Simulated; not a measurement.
Reactions of CH9BOSi2 (`C[SiH2]BO[SiH3]`).

Computed with an electronic-structure code on PBE0-D4/def2-TZVP structures; ΔE is electronic, products minus reactants. CCSD(T)/CBS is the MP2 limit (def2-TZVPP, def2-QZVPP) plus CCSD(T) − MP2 in def2-TZVPP, frozen cores. This one scheme is used for every species. DFT in def2-TZVPP. def2 core potentials past Kr. For In, Sn outer-core shells are correlated without core-valence functions, which leaves a few kJ/mol of doubt a bond. Each species was taken in one conformer, which may not be the lowest.

| reaction | CCSD(T)/CBS(def2) (kcal/mol) |
| --- | --- |
| `C[SiH2]BO[SiH3]` + `[NH2][Sn][Cl]` → `C[SiH2]BCl` + `[NH2][Sn][O][SiH3]` | 20.1 |
| `C[SiH2]BO[SiH3]` + `[F][Al]([Cl])[Cl]` → `C[SiH2][Al]([F])[Cl]` + `[SiH3]OBCl` | 3.8 |
| `C[SiH2]BO[SiH3]` + `CC(=O)O` → `C[SiH2]OC(C)=O` + `BO[SiH3]` | -27.7 |
| `C[SiH2]BO[SiH3]` + H₂ → `BO[SiH3]` + `C[SiH3]` | ? |
| `C[SiH2]BO[SiH3]` + `CCCCCl` → `CCBO[SiH3]` + `C[SiH2]CCCl` | -14.5 |
| `C[SiH2]BO[SiH3]` + H₂O → `O[SiH2]BO[SiH3]` + CH₄ | -20.7 |
| `C[SiH2]BO[SiH3]` + `C[SiH](N)S` → `C[SiH](S)N[SiH3]` + `C[SiH2]BO` | ? |
| `C[SiH2]BO[SiH3]` + H₂ → `[SiH3]BO[SiH3]` + CH₄ | -7.4 |
| `C[SiH2]BO[SiH3]` + `[CH3][In]([NH2])[Cl]` → `C[NH][In]([CH3])[Cl]` + `[SiH3]BO[SiH3]` | ? |
| `C[SiH2]BO[SiH3]` + NH₃ → `NBO[SiH3]` + `C[SiH3]` | -36.0 |

Task: Fill in the missing values. (Estimate.)

Result: Computed: `C[SiH2]BO[SiH3]` + H₂ → `BO[SiH3]` + `C[SiH3]`: -11.1 kcal/mol; `C[SiH2]BO[SiH3]` + `C[SiH](N)S` → `C[SiH](S)N[SiH3]` + `C[SiH2]BO`: +5.1 kcal/mol; `C[SiH2]BO[SiH3]` + `[CH3][In]([NH2])[Cl]` → `C[NH][In]([CH3])[Cl]` + `[SiH3]BO[SiH3]`: +19.1 kcal/mol.

Largest T1 diagnostic: 0.016, for `[NH2][Sn][O][SiH3]`.

Wall-clock times of runs on species here (2 to 14 atoms): PBE0-D4/def2-TZVPP single point (26 runs), 0.05 to 7.5 s each on 2 to 4 threads, plus one NVIDIA H100 GPU for 3 of the runs; PBE0-D4/def2-TZVP vibrational analysis (18 runs), 0.15 s to 4 min each on 2 to 4 threads. They ran on various AMD EPYC, Arm Neoverse and Intel Xeon processors (where recorded). Some hosts and some GPUs were shared with other jobs. The program was a development build.
